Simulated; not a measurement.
Gas-phase electronic energies from the program, PBE0-D4/def2-TZVP geometries. CCSD(T)/CBS adds triple-zeta CCSD(T) − MP2 to the extrapolated MP2 energy (def2 sets, frozen cores). This one scheme is used for every species. Functionals use def2-TZVPP. B3LYP here is the variant with VWN-RPA as its local correlation; programs differ in this. Each species was taken in one conformer, which may not be the lowest.

Reaction (silylene formation by 1,1-elimination): `C[SiH2]C(F)Cl` → `CC(F)Cl` + `[SiH2]`

```csv
level,ΔE (kcal/mol),difference from CCSD(T)/CBS
PBE-D4,58.7,1.7
r2SCAN-D4,62.1,5.1
PBE0-D4,59.8,2.8
B3LYP-D4,56.5,-0.5
ωB97X-V,59.2,2.2
ωB97M-V,56.5,-0.5
B2PLYP,55.6,-1.4
PBE,56.5,-0.5
r2SCAN,61.5,4.5
PBE0,57.9,0.9
B3LYP,52.9,-4.1
HF/def2-TZVPP,49.9,-7.1
MP2/def2-TZVPP,59.7,2.7
SCS-MP2/def2-TZVPP,56.5,-0.5
CCSD/def2-TZVPP,53.6,-3.4
CCSD(T)/def2-TZVPP,54.9,-2.1
HF/def2-QZVPP,50.0,-7.0
MP2/def2-QZVPP,61.0,4.0
SCS-MP2/def2-QZVPP,57.8,0.8
HF/CBS(def2),50.1,-6.9
MP2/CBS(def2),61.9,4.9
CCSD/CBS(def2),55.7,-1.3
CCSD(T)/CBS,57.0,0
```

Largest T1 diagnostic among the species: 0.014.

From PBE to PBE0 (25 % exact exchange), in def2-TZVPP and without D4, ΔE moves by +1.4 kcal/mol. The D4 term adds +3.5 kcal/mol with B3LYP and +1.9 kcal/mol with PBE0; it sums over pairs of atoms, weighted by their polarisabilities, and B3LYP, whose exchange is more repulsive, gets the larger term.

CCSD(T)/CBS has its own doubt, a few kJ/mol and more with outer-core shells, so smaller differences from it don't rank the levels.

Wall-clock times of runs on species here (3 to 11 atoms): PBE-D4/def2-TZVPP single point (3 runs), 0.3 to 2.1 s each on 2 to 4 threads; B97M-V/def2-TZVPP single point (2 runs), 0.65 to 6 s each on 2 threads; wB97M-V/def2-TZVPP single point (3 runs), 0.85 to 10 s each on 2 to 4 threads; PBE0-D4/def2-TZVP vibrational analysis (2 runs), 0.9 to 86 s each on 2 threads. The processor was Arm Neoverse V2 (where recorded). Some hosts were shared, so the times are rough. The program was a development build.
